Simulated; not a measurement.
Reactions of `C[CH2][AlH][OH]`.

Program: an electronic-structure code. Geometries: PBE0-D4/def2-TZVP. ΔE: electronic, gas phase. CCSD(T)/CBS adds triple-zeta CCSD(T) − MP2 to the extrapolated MP2 energy (def2 sets, frozen cores). This one scheme is used for every species. Functionals use def2-TZVPP. B3LYP here is the variant with VWN-RPA as its local correlation; programs differ in this. def2 core potentials past Kr. For Br, In, Ti outer-core shells are correlated without core-valence functions, which leaves a few kJ/mol of doubt a bond. Scalar relativity is left out up to krypton. Each species was taken in one conformer, which may not be the lowest.

```json
{"reaction": "`C[CH2][AlH][OH]` + `OBF` → `COBF` + `[CH3][AlH][OH]`", "CCSD(T)/CBS(def2) (eV)": "?"}
{"reaction": "`C[CH2][AlH][OH]` + `C[Si](O)(Br)O[SiH3]` → `C[CH2][AlH][O][SiH3]` + `C[Si](O)(O)Br`", "CCSD(T)/CBS(def2) (eV)": "?"}
{"reaction": "`C[CH2][AlH][OH]` + H₂ → `[OH][AlH2]` + `CC`", "CCSD(T)/CBS(def2) (eV)": "-0.33"}
{"reaction": "`C[CH2][AlH][OH]` + H₂ → `[CH3][AlH][OH]` + CH₄", "CCSD(T)/CBS(def2) (eV)": "-0.91"}
{"reaction": "`C[CH2][AlH][OH]` + `[OH][Ti]([F])([F])[F]` → `CC[O][Ti]([F])([F])[F]` + `[OH][AlH2]`", "CCSD(T)/CBS(def2) (eV)": "0.50"}
{"reaction": "`C[CH2][AlH][OH]` + CH₃SH → `[OH][AlH][CH2]S` + `CC`", "CCSD(T)/CBS(def2) (eV)": "-0.17"}
{"reaction": "`C[CH2][AlH][OH]` + `C[NH][AlH2]` → `[OH][AlH][AlH2]` + `CCNC`", "CCSD(T)/CBS(def2) (eV)": "1.49"}
{"reaction": "`C[CH2][AlH][OH]` + `C[CH2][In]([NH2])[CH](C)C` → `C[CH2][Al]([NH2])[OH]` + `C[CH2][InH][CH](C)C`", "CCSD(T)/CBS(def2) (eV)": "-0.67"}
{"reaction": "`C[CH2][AlH][OH]` + `CCC=S` → `[OH][AlH][CH]=S` + `CCCC`", "CCSD(T)/CBS(def2) (eV)": "?"}
{"reaction": "`C[CH2][AlH][OH]` + `C=C(O)F` → `CC/C=C(/O)F` + `[OH][AlH2]`", "CCSD(T)/CBS(def2) (eV)": "0.25"}
```

Task: Fill in the missing values. (Best estimate.)

Result: The calculation gave: `C[CH2][AlH][OH]` + `OBF` → `COBF` + `[CH3][AlH][OH]`: +0.37 eV; `C[CH2][AlH][OH]` + `C[Si](O)(Br)O[SiH3]` → `C[CH2][AlH][O][SiH3]` + `C[Si](O)(O)Br`: -0.04 eV; `C[CH2][AlH][OH]` + `CCC=S` → `[OH][AlH][CH]=S` + `CCCC`: -0.02 eV.

Largest T1 diagnostic: 0.023, for `[OH][Ti]([F])([F])[F]`.

Wall times of runs on species here (2 to 21 atoms): PBE0-D4/def2-TZVPP single point (26 runs), 0.05 to 14 s each on 2 to 4 threads, plus one NVIDIA H100 GPU for 4 of the runs; PBE0-D4/def2-TZVP vibrational analysis (22 runs), 0.15 s to 3.3 min each on 2 to 4 threads, plus one NVIDIA H100 GPU for 2 of the runs. They ran on various AMD EPYC, Arm Neoverse and Intel Xeon processors (where recorded). Some hosts and some GPUs were shared with other jobs. The program was a development build.
